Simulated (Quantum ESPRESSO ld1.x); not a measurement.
U33+, 59 electrons, occupied as [Kr] 4d10 4f13 (the NIST ground configuration). All-electron calculation, scalar-relativistic Kohn-Sham, LDA (Slater exchange, Perdew-Zunger correlation), spin-polarised, spherical densities, point nucleus; open shells are filled with parallel spins first. Program: ld1.x of Quantum ESPRESSO 7.5.

Normalised radial functions P(r) = r R(r), r in bohr:

```
   r/bohr * 4f up, o 5p down (the largest magnitude, 1.82, reaches the edge; | marks zero, & curves that meet)
 0.001195                             &
 0.001358                             &
 0.001543                             &
 0.001754                             &
  0.00201                             &
 0.002284                             &
 0.002596                             &
 0.002974                             *o
  0.00338                             *o
 0.003842                             *o
 0.004367                             *o
 0.005003                             *o
 0.005686                             *o
 0.006462                             * o
 0.007345                             * o
 0.008415                             *  o
 0.009564                             *  o
  0.01087                             *   o
  0.01235                             *   o
  0.01415                             *    o
  0.01609                             *    o
  0.01828                             *     o
  0.02095                             *      o
  0.02381                             *      o
  0.02706                             *      o
  0.03075                             *      o
  0.03523                             *      o
  0.04004                             |*    o
  0.04551                             |*   o
  0.05173                             |* o
  0.05926                             o *
  0.06735                          o  |  *
  0.07655                       o     |   *
   0.0877                     o       |     *
  0.09968                   o         |       *
   0.1133                   o         |         *
   0.1288                    o        |            *
   0.1475                        o    |               *
   0.1677                             o                   *
   0.1906                             |    o                *
   0.2166                             |         o              *
   0.2481                             |             o            *
    0.282                             |             o            *
   0.3205                             |          o              *
   0.3643                             |    o                  *
   0.4174                         o   |                    *
   0.4744                o            |                *
   0.5391          o                  |            *
   0.6177      o                      |        *
    0.702       o                     |     *
   0.7979           o                 |  *
   0.9068                o            | *
    1.039                     o       |*
    1.181                         o   *
    1.342                           o *
    1.525                            o*
    1.748                             &
    1.986                             &
```

4f up: eigenvalue -1329.6 eV, 0 radial nodes, <r> = 0.334 bohr, 90 % of the charge inside 0.510 bohr. 5p down (empty): eigenvalue -1035.6 eV, 3 radial nodes at r = 0.0595, 0.169, 0.392 bohr, <r> = 0.643 bohr, 90 % of the charge inside 0.898 bohr.

Run time: the run behind this took 0.81 s of wall time on one thread (processor not recorded).
